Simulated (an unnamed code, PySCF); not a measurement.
Ligands exchanged one at a time, Ge F-OCH3. Isolated molecules, 0 K electronic values unless said otherwise. One relaxed conformer stands for each flexible species; it need not be the lowest. Strings in code marks are SMILES.

Quantity: redistribution energy (mixed species minus the weighted end members), in eV.

Level 1: frozen-core CCSD(T)/cc-pVDZ // B3LYP-D3(BJ)/def2-SVP (unnamed code)
Level 2: B3LYP/6-31G* // B3LYP-D3(BJ)/def2-SVP (PySCF)
Level 3: PBE/6-31G* // B3LYP-D3(BJ)/def2-SVP (PySCF)
Level 4: HF/6-31G* // B3LYP-D3(BJ)/def2-SVP (PySCF)

```
species                                                                                            level 1  level 2  level 3  level 4
-------------------------------------------------------------------------------------------------  -------  -------  -------  -------
2 of 4 F replaced by OCH3: `C[O][Ge]([F])([F])[O]C` (C–O–Ge–F torsion 170°, F–Ge–O–C torsion 67°)   -0.104   -0.147   -0.132      ___
3 of 4 F replaced by OCH3: `C[O][Ge]([F])([O]C)[O]C`                                                -0.084   -0.118      ___   -0.120
1 of 4 F replaced by OCH3: `[F][Ge]([F])([O]C)[F]`                                                  -0.079   -0.109   -0.097      ___
```

**Question.** Fill in the missing entries.

**Answer.** 
- 2 of 4 F replaced by OCH3: `C[O][Ge]([F])([F])[O]C` (C–O–Ge–F torsion 170°, F–Ge–O–C torsion 67°), level 4: -0.150
- 3 of 4 F replaced by OCH3: `C[O][Ge]([F])([O]C)[O]C`, level 3: -0.105
- 1 of 4 F replaced by OCH3: `[F][Ge]([F])([O]C)[F]`, level 4: -0.112
